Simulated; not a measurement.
The numbers below are computed, except where a source is named.
U III, 90 electrons, occupied as [Rn] 5f3 7p1 (not the ground configuration).

Level of theory: scalar-relativistic Kohn-Sham, r2SCAN, spin-polarised, spherical densities, finite nucleus; open shells are filled with parallel spins first (spin-orbit coupling, left out, can overturn this in heavy ions); meta-GGA in the generalised Kohn-Sham scheme; Fermi nuclear charge, rms radius 5.8571 fm (a radial shooting solver on a logarithmic mesh with Libxc functionals).

Energy parts (hartree):
| part | energy |
|---|---|
| total | -27963.9236 |
| kinetic | 32843.0524 |
| electron-nucleus | -70692.6047 |
| Hartree | 10357.3214 |
| exchange-correlation | -471.6927 |

Orbitals (lengths in bohr, moments of r in powers of bohr; r(90%) holds 90 % of the orbital's charge):
\begin{tabular}{lrrrr}
orbital & occ. & eigenvalue (hartree) & <r^4> & r(90%) \\ \hline
1s up & 1 & -4265.373 & 1.962e-07 & 0.0253 \\
1s down & 1 & -4265.373 & 1.962e-07 & 0.0253 \\
2s up & 1 & -799.3804 & 0.00002686 & 0.0896 \\
2s down & 1 & -799.3807 & 0.00002686 & 0.0896 \\
2p up & 3 & -664.5676 & 0.00002444 & 0.0874 \\
2p down & 3 & -664.5676 & 0.00002444 & 0.0874 \\
3s up & 1 & -202.8252 & 0.0009454 & 0.217 \\
3s down & 1 & -202.8112 & 0.0009453 & 0.217 \\
3p up & 3 & -165.2585 & 0.001128 & 0.228 \\
3p down & 3 & -165.2440 & 0.001128 & 0.228 \\
3d up & 5 & -132.4836 & 0.0008734 & 0.214 \\
3d down & 5 & -132.4727 & 0.0008732 & 0.214 \\
4s up & 1 & -52.43806 & 0.01910 & 0.457 \\
4s down & 1 & -52.43087 & 0.01910 & 0.458 \\
4p up & 3 & -40.11905 & 0.02647 & 0.497 \\
4p down & 3 & -40.11407 & 0.02647 & 0.497 \\
4d up & 5 & -27.62442 & 0.03342 & 0.529 \\
4d down & 5 & -27.61848 & 0.03341 & 0.529 \\
4f up & 7 & -14.40499 & 0.03888 & 0.550 \\
4f down & 7 & -14.39290 & 0.03879 & 0.549 \\
5s up & 1 & -12.15515 & 0.3521 & 0.945 \\
5s down & 1 & -12.11299 & 0.3491 & 0.943 \\
5p up & 3 & -8.36841 & 0.5786 & 1.07 \\
5p down & 3 & -8.30804 & 0.5727 & 1.07 \\
5d up & 5 & -4.32449 & 1.201 & 1.29 \\
5d down & 5 & -4.24467 & 1.193 & 1.29 \\
5f up & 3 & -0.72384 & 12.37 & 2.27 \\
5f down & 0 & -0.63408 & 12.97 & 2.30 \\
6s up & 1 & -2.41513 & 8.227 & 2.08 \\
6s down & 1 & -2.33785 & 8.665 & 2.11 \\
6p up & 3 & -1.47899 & 18.39 & 2.55 \\
6p down & 3 & -1.42263 & 19.12 & 2.58 \\
7p up & 1 & -0.43118 & 625.9 & 6.15 \\
\end{tabular}

The highest occupied level is 7p up at -11.733 eV. The configuration is held as typed, so some empty levels lie below it. Summed over all electrons, <r^2> = 73.69 bohr^2, which gives a Langevin (diamagnetic) susceptibility term of -58.4 x 10^-6 cm^3/mol. The spin density at the nucleus is 0.59 e/bohr^3 (1s -0.23, 2s -0.17, 3s -8.97, 4s 11.84, 5s -42.04, 6s 40.16). The electron density at the nucleus is 6.763e+06 e/bohr^3 (large components only). Spin moment in Bohr magnetons: 4.

Timing: the run behind this took 0.5 s of wall time on one thread (processor not recorded).
